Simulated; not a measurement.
`[SiH3][SiH]1CBC1` + `C[AsH]C` → `C[As](C)[SiH3]` + `B1C[SiH2]C1`  (cleavage of the Si–Si bond)

Calculated with an electronic-structure code (gas phase, PBE0-D4/def2-TZVP geometries, no zero-point term in ΔE). CCSD(T)/CBS is the MP2 limit (def2-TZVPP, def2-QZVPP) plus CCSD(T) − MP2 in def2-TZVPP, frozen cores. Functionals use def2-TZVPP. For As outer-core shells are correlated without core-valence functions, which leaves a few kJ/mol of doubt a bond. Scalar relativity is left out up to krypton.

Problem. Is it downhill or uphill in electronic energy at CCSD(T)/CBS, and by how much? (Best estimate.)

Solution. The calculation gave: Downhill: ΔE = -5.7 kcal/mol.

Problem. What do these levels give: r2SCAN-D4, ωB97M-V, B2PLYP, r2SCAN, HF/def2-TZVPP, CCSD/CBS(def2)? (Best estimate.)

Solution. Computed: r2SCAN-D4 -5.0, ωB97M-V -6.1, B2PLYP -5.5, r2SCAN -5.0, HF/def2-TZVPP -5.7, CCSD/CBS(def2) -5.7 kcal/mol.

Largest T1 diagnostic among the species: 0.013.

Wall-clock times of runs on species here (10 to 14 atoms): PBE0-D4/def2-TZVPP single point (4 runs), 4.1 to 6 s each; CCSD(T)/def2-TZVPP single point (4 runs), 2.6 to 17 min each. They ran on 2 to 4 threads of Arm Neoverse V1 (where recorded). Some hosts were shared, and the program was a development build.
